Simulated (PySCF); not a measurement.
**C₆H₉ClO: full NMR table**

* Formula: C6H9ClO
* SMILES: CC1(C)C[C@@H]1C(=O)Cl
* InChI: InChI=1S/C6H9ClO/c1-6(2)3-4(6)5(7)8/h4H,3H2,1-2H3/t4-/m1/s1
* Point group of the computed structure: C1
* Degrees of unsaturation: 2
* Carbon signals: 6
* Proton signals: 5

Bonds (- single, = double, # triple, : aromatic): C1-C2, C2-C3, C2-C4, C4-C5, C5-C6, C6=O7, C6-Cl8, C5-C2. C1 carries H9, H10, H11; C3 carries H12, H13, H14; C4 carries H15, H16; C5 carries H17. Stereochemistry as in CC1(C)C[C@@H]1C(=O)Cl. H16 is cis to C6 on the ring; H15 is trans to C6 on the ring.

Method: GFN2-xTB structure, GIAO PBE0/pcSseg-1 shieldings, in PySCF 2.14.0 with density-fitted response routines (single conformer, rapidly exchanging positions averaged, non-relativistic Hamiltonian, gas phase).

Chemical shifts δ = σref − σ; ¹H (σ = 31.72 ppm), ¹³C (σ = 186.93 ppm) vs TMS; H2O for ¹⁷O (σ = 336.08 ppm), all at this level.

| carbon | δC, type | δH (multiplicity) | HMBC from (2–3 bonds) | span of the C tensor (ppm) |
| --- | --- | --- | --- | --- |
| C1 | 19.6, CH3 | 1.37 (s) | H17, H12/H13/H14, H16, H15 | 35 |
| C2 | 34.9, C | – | H17, H9/H10/H11, H12/H13/H14, H16, H15 | 55 |
| C3 | 28.5, CH3 | 1.31 (s) | H17, H9/H10/H11, H16, H15 | 52 |
| C4 | 31.0, CH2 | H15 1.08 (m); H16 1.26 (m) | H17, H9/H10/H11, H12/H13/H14 | 37 |
| C5 | 39.4, CH | 2.00 (m) | H9/H10/H11, H12/H13/H14, H16, H15 | 82 |
| C6 | 183.3, C | – | H17, H16, H15 | 167 |

Other nuclei:
```tsv
atoms	nucleus	environment	δ (ppm)	σ (ppm)
O7	¹⁷O	carbonyl oxygen	549.7	-213.6
```

1. Carbon types of the structure: 2 × C, 1 × CH, 1 × CH2, 2 × CH3, which accounts for all hydrogens.
2. δC 183.3: carbonyl carbon.
3. δC 39.4, 34.9, 31.0: three-membered-ring carbon; saturated and bonded to C and H only.
4. δC 28.5, 19.6: methyl carbon; saturated and bonded to C and H only.
5. δH 2.00, 1.26, 1.08: hydrogen on a three-membered-ring carbon.
6. δH 1.37, 1.31: hydrogen on a methyl carbon; far from electronegative atoms and π systems.

Carbons that carry Cl, above all several Cl atoms, come out too deshielded, partly because spin–orbit coupling is missing. Shifts are as computed. Against solution values, carbons near 30 ppm lie about +3 ppm off and those near 130 ppm about +5 ppm; carbons on Cl a further +6 ppm. Of 1211 compounds with measured shifts, 218 miss one by over three times the rms of a fit or turn the order of signals round; such compounds aren't used in these exercises. Unscaled 17O shifts of doubly bonded oxygen tend to come out too high, by tens of ppm or more. Experimental scales use liquid or dissolved standards, which lie at an offset from isolated H2O (liquid H2O: subtract about 36 ppm). Multiplicities follow the n + 1 count of equivalent neighbours, as no J values were calculated; m marks all less simple cases, F and P coupling included.

Run time: the PBE0/pcSseg-1 NMR shielding run behind this (17 atoms in its input) took 29 s (wall time) on one thread of Arm Neoverse V1, with a peak memory of 0.84 GiB. The host was shared with other jobs, which can slow a run.
